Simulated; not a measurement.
The structure below was handed to an optimiser as a first guess. WF2Cl4, start shape: trigonal prismatic.

```xyz
7

W      0.0235     0.0407     0.0816
F      1.6227     0.0407     1.4718
F     -0.7761     1.4256     1.4718
Cl    -0.9404    -1.6289     1.7574
Cl     1.9513     0.0407    -1.5942
Cl    -0.9404     1.7102    -1.5942
Cl    -0.9404    -1.6289    -1.5942
```
Charge 0, spin multiplicity 1.

Level of theory: PBE0/def2-TZVP with def2 ECPs, restricted as run.

After 7 energy evaluations the energy has fallen by 89.6 kcal/mol and the intended bonds are there, in a shape that is trigonal prismatic. The end point (Cs): first-order saddle, 72i cm⁻¹. The lowest imaginary mode moves mainly F3, F2, Cl4, Cl6, Cl5. The symmetry of the start probably held the run here.
Followed downhill from there, the structure relaxes by a further 15.4 kcal/mol and now the bonds are those of the previous point, in a shape that is octahedral, trans Cl/Cl, Cl/F, Cl/F (now against before: sorted bond angles differing by up to 44°). The end point (C2v): minimum.

Final distances W1–F2 1.852 Å, W1–F3 1.852 Å, W1–Cl4 2.281 Å, W1–Cl5 2.281 Å, W1–Cl6 2.270 Å, W1–Cl7 2.270 Å; angles at W1 87, 88, 88, 88, 88, 90, 90, 92, 92, 92, 92, 93, 175, 177, 177°.

Another start of this set ends 1.30 kcal/mol lower at this level (octahedral, trans Cl/Cl, Cl/Cl, F/F; that end against this one: the F–W–F angle differing by 93°; D4h). Spin–orbit coupling is left out, which matters for heavy atoms. Bonds are judged by distance (1.2 times the sum of covalent radii, 1.32 for bridging hydrogen, 1.5 where pieces are held stiffly; atoms across a flat four-ring of two O, N, S or halogen bridges, and doubly bridged s-block atoms, are not joined).
